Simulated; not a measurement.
Program: an electronic-structure code.

Input:

```yaml
crystal:
  periodic: [false, false, false]
  atoms:
    - { symbol: Al, position_ang: [-0.017988, -0.217902, 0.085706] }
    - { symbol: Cl, position_ang: [-0.082853, 0.097752, 2.178178] }
    - { symbol: O, position_ang: [1.604847, -0.282046, -0.453898] }
    - { symbol: H, position_ang: [2.041613, -0.641634, -1.234807] }
    - { symbol: O, position_ang: [-1.391184, -0.487758, -0.954505] }
    - { symbol: H, position_ang: [-1.475285, -0.406324, -1.946676] }
basis:
  gaussian: { orbitals: def2-SVP }
hamiltonian:
  xc: pbe
  dispersion: d4
md:
  timestep: 0.5
  n_steps: 25
  ensemble: nvt_nose_hoover
  temperature: 30000.0
  initial_velocities: maxwell_boltzmann
  seed: 295209
```

Command:

```bash
$ dft run input.yaml --threads 1 --pin off --max-ram 2048MiB --backend cpu --events-out ev --progress --plain --runs-dir out
```

Problem. What happens when this is run, and what is wrong with the input?

Solution. The starting temperature is far beyond what bonds survive. The program accepted the input, but its numbers aren't properties of this system. The run went to its last step.

```
md step     0: t =     0.00 fs  T = 30000.0 K  F+E_penalty+E_count = -23228.41465502 eV  E_kin = 15.511200 eV  conserved = -23212.90345515 eV  (25 SCF iters)
[... lines left out ...]
Total energy: -23222.67563325 eV, -853.4175886271 hartree
Atom 0 at     0.006466    -0.257240     0.127093 Å, force     8.640396    -1.000641    -8.103308 eV/Å
Atom 1 at    -0.166848     0.032507     1.845216 Å, force    -0.927628     2.167344    13.701660 eV/Å
Atom 2 at     1.758921    -0.140476    -0.414674 Å, force    -0.095955    -5.159476     1.792936 eV/Å
Atom 3 at     2.155761    -1.321425     0.101520 Å, force    -1.609851     4.844501    -2.133411 eV/Å
Atom 4 at    -1.449956    -0.379473    -0.438170 Å, force    -2.524846    -0.559613    -7.959040 eV/Å
Atom 5 at    -0.802642    -0.344671    -1.498822 Å, force    -3.482116    -0.292116     2.701162 eV/Å
Dipole moment:     0.131856    -0.309591    -0.226386 e Å
```

The PBE-D4/def2-SVP dynamics run behind this (6 atoms in its input) needed 43 s of wall time on one thread of Arm Neoverse V2, with a peak memory of 0.12 GiB. The host was shared, so the time is rough. The program was a development build.
